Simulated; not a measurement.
Results of a calculation; reference values are marked as such.
Ionisation ladder of zinc, from Zn XXIII to Zn XXX. Each ion is in the ground configuration listed by NIST, and IE = E(next ion) - E(this ion), with E = 0 for the bare nucleus. Level of theory: scalar-relativistic Kohn-Sham, LDA (Slater exchange, VWN5 correlation), spin-polarised, spherical densities, finite nucleus; open shells are filled with parallel spins first; Fermi nuclear charge, rms radius 3.9283 fm (a radial shooting solver on a logarithmic mesh with Libxc functionals).

species,configuration,E (hartree),"IE, Delta-SCF (eV)",-e(HOMO) (eV),HOMO,<r> HOMO (bohr),"IE, NIST (eV)",kind,error (eV)
Zn XXIII,[He] 2s2 2p4,-1425.47198,2077.5,2022.1,2p down,0.188,2085,semi-emp.,-7.5
Zn XXIV,[He] 2s2 2p3,-1349.12669,2231.9,2171.6,2p up,0.184,2214,semi-emp.,+17.9
Zn XXV,[He] 2s2 2p2,-1267.10759,2353.2,2292.8,2p up,0.182,2358,semi-emp.,-4.8
Zn XXVI,[He] 2s2 2p1,-1180.62940,2473.6,2414.0,2p up,0.179,2492,semi-emp.,-17.9
Zn XXVII,[He] 2s2,-1089.72670,2663.4,2618.4,2s,0.207,2670,semi-emp.,-6.5
Zn XXVIII,[He] 2s1,-991.84696,2780.4,2735.4,2s up,0.205,2782.0,theory,-1.6
Zn XXIX,[He],-889.67038,11848.8,11666.0,1s,0.0499,11864.9,theory,-16.2
Zn XXX,1s1,-454.23631,12360.4,12175.5,1s up,0.0493,12388.9,theory,-28.5

Reference values: NIST Atomic Spectra Database (exp. = measured, semi-emp. = semi-empirical, theory = theoretical value adopted there). Errors are taken from the NIST values before rounding. The ionisation energy per charge of the ion left behind rises most, in proportion, at Zn XXIX ([He]), from 99.299 to 408.58 eV. Against the entries that are not theoretical the mean signed error is -0.1 % and the largest +0.8 %. Open shells are spherical and high-spin; term and fine-structure splittings are not resolved.

Run times: 8 timed runs behind this took 0.01 to 0.05 s of wall time each (median 0.04 s), on one thread (processor not recorded).
